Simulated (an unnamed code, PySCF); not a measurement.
C-H bond dissociation enthalpy, 298 K: 6 cases among organics with oxygen, in kcal/mol. Geometries: B3LYP-D3(BJ)/def2-TZVP minima from the unnamed code, one conformer each, not searched for the lowest. Frequencies are from the unnamed code or PySCF. Valence correlation only, unless marked. Open shells are spin-unrestricted. Spin-orbit coupling is left out. Non-relativistic. Rows marked 298 K are enthalpies with B3LYP-D3(BJ) harmonic zero-point and thermal terms. The column to compare with is coupled cluster with the unnamed code, a level with limits of its own, on species with small T1 and stable references: RI-MP2/CBS(cc-pVTZ,cc-pVQZ)+[CCSD(T)-MP2]/cc-pVTZ. Basis-set limits of correlation are two-point, X^-3; Hartree-Fock from the larger set. [CCSD(T)-MP2]/basis is that difference in the basis named.

The cases are a random draw of a share (17 cases) of this class's members that had been run, up to Cl and in the lowest spin state found, with this coupled-cluster level, T1 under 0.025 (0.045 for open shells), stable and nearly pure references and no caution of the program. Left out: atoms, ions and triplets as subjects, saddle points, species that the lists mark as multireference, runs with a caution of the program, species without sound frequencies. The levels beside PBE were drawn at random too.

| species (SMILES) | coupled cluster | difference of PBE/def2-TZVPD (unnamed code) | difference of r2SCAN-D4/def2-TZVPD (unnamed code + dftd4) | difference of HSE06/def2-TZVPD (unnamed code) | difference of B2PLYP-D3(BJ)/def2-TZVPD (unnamed code + dftd3) | difference of CCSD(T)/cc-pVDZ (unnamed code) |
|---|---|---|---|---|---|---|
| CCCCCO, to CCCC[CH]O + H atom | 96.1 | -7.1 | -7.3 | -6.1 | -3.8 | -5.5 |
| CCCCC=O, to CCCC[C]=O + H atom | 89.9 | -5.4 | -4.9 | -4.2 | -3.5 | -4.9 |
| CCCCC=O, to [CH2]CCCC=O + H atom | 102.1 | -4.9 | -6.4 | -4.9 | -3.0 | -4.4 |
| CCCCCO, to C[CH]CCCO + H atom | 99.9 | -6.4 | -7.4 | -5.8 | -3.6 | -4.4 |
| CC(C)CCO, to [CH2]C(C)CCO + H atom | 102.4 | -4.9 | -6.2 | -4.9 | -3.0 | -4.4 |
| CC(C)CCO, to CC(C)[CH]CO + H atom | 100.7 | -6.8 | -7.4 | -6.1 | -3.6 | -4.4 |

```csv
level,mean signed difference,median signed difference,mean absolute difference
PBE/def2-TZVPD (unnamed code),-5.92,-5.90,5.92
r2SCAN-D4/def2-TZVPD (unnamed code + dftd4),-6.60,-6.85,6.60
HSE06/def2-TZVPD (unnamed code),-5.33,-5.35,5.33
B2PLYP-D3(BJ)/def2-TZVPD (unnamed code + dftd3),-3.42,-3.55,3.42
CCSD(T)/cc-pVDZ (unnamed code),-4.67,-4.40,4.67
```

PBE lies above in 0 of 6 cases and within 1 kcal/mol in 0; its mean signed difference is -5.92, the median -5.90, the mean absolute difference 5.92, and the range -7.1 to -4.9 kcal/mol.
